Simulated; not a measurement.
Reaction (substitution at a C–N bond): `C=C([SiH3])NC` + H–F → `C=C(F)[SiH3]` + CH₃NH₂

Gas-phase electronic energies from the program, PBE0-D4/def2-TZVP geometries. CCSD(T)/CBS adds triple-zeta CCSD(T) − MP2 to the extrapolated MP2 energy (def2 sets, frozen cores). This one scheme is used for every species. Each species was taken in one conformer, which may not be the lowest.

| species | CCSD(T)/CBS(def2) energy (Eh) |
| --- | --- |
| `C=C([SiH3])NC` | -463.31620 |
| H–F | -100.39570 |
| `C=C(F)[SiH3]` | -467.94240 |
| CH₃NH₂ | -95.75281 |

Work out ΔE.

ΔE = (-467.94240) + (-95.75281) − (-463.31620) − (-100.39570) = 0.01669 Eh = +0.45 eV.

Largest T1 diagnostic among the species: 0.013.

In def2-TZVPP, CCSD(T) changes the Hartree–Fock value by +0.28 eV (the triples alone add +0.04 eV) and MP2 changes it by +0.42 eV. The D4 term adds +0.15 eV with B3LYP and +0.08 eV with PBE0; it sums over pairs of atoms, weighted by their polarisabilities, and B3LYP, whose exchange is more repulsive, gets the larger term.

B3LYP here is the variant with VWN-RPA as its local correlation; programs differ in this.

Wall-clock times of runs on species here (2 to 14 atoms): PBE0-D4/def2-TZVPP single point (4 runs), 0.15 to 3.7 s each; CCSD(T)/def2-TZVPP single point (4 runs), 0.25 s to 4.8 min each. They ran on 2 to 4 threads of Arm Neoverse V1 or Arm Neoverse V2 (where recorded). Some hosts were shared with other jobs. The program was a development build.
